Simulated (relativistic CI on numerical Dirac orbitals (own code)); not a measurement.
## Line list: Electric-dipole lines, Rg CI

Method of calculation: Dirac-Coulomb-Breit CI, KLI orbitals optimised for each configuration, model QED, unscaled Slater integrals (own radial code, finite nucleus).

Configuration list (outside the closed core [Ne]): 3s, 3p, 3d, 4s, 4p, 4d, 4f, 5s, 5p, 5d, 5f, 5g, 6s, 6p, 6d. Levels of other configurations are missing.

```csv
λ vac (Å),Lower,Upper,A (s⁻¹),gf,Branching (%)
0.9772,3p ²P°3/2 [3],6d ²D5/2 [26],2.15e+14,1.85e-01,60.2
1.1334,3p ²P°3/2 [3],5d ²D5/2 [17],3.74e+14,4.32e-01,71.0
1.1633,3d ²D3/2 [4],5f ²F°5/2 [18],5.21e+14,6.34e-01,62.8
1.1899,3p ²P°1/2 [2],4d ²D3/2 [9],3.83e+14,3.25e-01,69.1
1.2189,3d ²D5/2 [5],5f ²F°7/2 [19],4.98e+14,8.87e-01,64.8
1.3170,3s ²S1/2 [1],4p ²P°1/2 [7],5.33e+14,2.77e-01,74.3
1.6047,3p ²P°3/2 [3],4d ²D5/2 [10],7.08e+14,1.64e+00,98.6
1.6546,3p ²P°3/2 [3],4d ²D3/2 [9],1.34e+14,2.20e-01,24.2
1.6596,3d ²D3/2 [4],4f ²F°5/2 [11],1.46e+15,3.61e+00,92.8
1.7626,3d ²D5/2 [5],4f ²F°7/2 [12],1.45e+15,5.41e+00,99.3
1.7887,3d ²D5/2 [5],4f ²F°5/2 [11],9.47e+13,2.73e-01,6.0
2.0442,3p ²P°3/2 [3],4s ²S1/2 [6],4.78e+14,6.00e-01,79.9
2.1094,3d ²D3/2 [4],4p ²P°1/2 [7],1.82e+14,2.42e-01,25.3
2.3347,4p ²P°3/2 [8],6d ²D5/2 [26],8.87e+13,4.35e-01,24.9
3.0209,4s ²S1/2 [6],5p ²P°1/2 [14],1.13e+14,3.08e-01,20.5
3.4802,4p ²P°3/2 [8],5d ²D5/2 [17],1.38e+14,1.51e+00,26.2
3.5702,4d ²D3/2 [9],5f ²F°5/2 [18],2.54e+14,2.91e+00,30.6
3.7655,4d ²D5/2 [10],5f ²F°7/2 [19],2.68e+14,4.56e+00,34.9
3.8223,4f ²F°5/2 [11],5g ²G7/2 [20],4.40e+14,7.71e+00,93.8
3.8329,3p ²P°1/2 [2],3d ²D3/2 [4],9.89e+13,8.72e-01,99.9
3.8407,3s ²S1/2 [1],3p ²P°3/2 [3],1.31e+14,1.16e+00,99.9
3.9088,4f ²F°7/2 [12],5g ²G9/2 [21],4.42e+14,1.01e+01,97.2
3.9474,4f ²F°7/2 [12],5g ²G7/2 [20],1.55e+13,2.89e-01,3.3
4.0829,4d ²D5/2 [10],5p ²P°3/2 [15],3.41e+13,3.41e-01,22.3
4.5364,4p ²P°3/2 [8],5s ²S1/2 [13],1.52e+14,9.39e-01,33.9
4.6331,4d ²D3/2 [9],5p ²P°1/2 [14],8.36e+13,5.38e-01,15.2
5.7950,5s ²S1/2 [13],6p ²P°1/2 [23],3.42e+13,3.44e-01,9.1
6.4422,5p ²P°3/2 [15],6d ²D5/2 [26],3.94e+13,1.47e+00,11.0
7.5293,5d ²D5/2 [17],6p ²P°3/2 [24],1.66e+13,5.66e-01,14.1
8.5304,5p ²P°3/2 [15],6s ²S1/2 [22],5.88e+13,1.28e+00,19.2
8.6702,5d ²D3/2 [16],6p ²P°1/2 [23],3.81e+13,8.58e-01,10.1
9.4504,4s ²S1/2 [6],4p ²P°3/2 [8],3.07e+13,1.64e+00,17.3
9.4829,4p ²P°1/2 [7],4d ²D3/2 [9],2.78e+13,1.50e+00,5.0
14.638,3p ²P°3/2 [3],3d ²D5/2 [5],2.39e+12,4.60e-01,95.5
18.990,5s ²S1/2 [13],5p ²P°3/2 [15],9.74e+12,2.11e+00,6.4
19.065,5p ²P°1/2 [14],5d ²D3/2 [16],9.37e+12,2.04e+00,2.2
33.524,6s ²S1/2 [22],6p ²P°3/2 [24],3.78e+12,2.55e+00,3.2
33.644,6p ²P°1/2 [23],6d ²D3/2 [25],3.74e+12,2.54e+00,1.2
35.497,4p ²P°3/2 [8],4d ²D5/2 [10],7.18e+11,8.13e-01,0.1
43.452,4d ²D3/2 [9],4f ²F°5/2 [11],2.37e+11,4.02e-01,0.0
70.204,5p ²P°3/2 [15],5d ²D5/2 [17],2.55e+11,1.13e+00,0.0
79.976,4d ²D5/2 [10],4f ²F°7/2 [12],4.11e+10,3.15e-01,0.0
84.705,5d ²D3/2 [16],5f ²F°5/2 [18],1.14e+11,7.36e-01,0.0
122.41,6p ²P°3/2 [24],6d ²D5/2 [26],1.06e+11,1.43e+00,0.0
156.26,5d ²D5/2 [17],5f ²F°7/2 [19],1.97e+10,5.76e-01,0.0
```

Terms are leading LS components. Brackets give the number of a level in order of energy, since labels repeat. The list gives strong lines, with weight on those to low levels, without lines whose two gauges differ by over a factor of 2.5. Levels whose partners in the same complex of configurations lie outside the list can be far off, and so can their lines. Rates are taken at the computed energies, electric ones in the length gauge.

At this charge energies of transitions that change n are usually good to better than 1 %, and those within a shell (Δn = 0) to a few per cent.

Cost: the calculation behind this took 0.52 s (wall time) on one thread (processor not recorded).
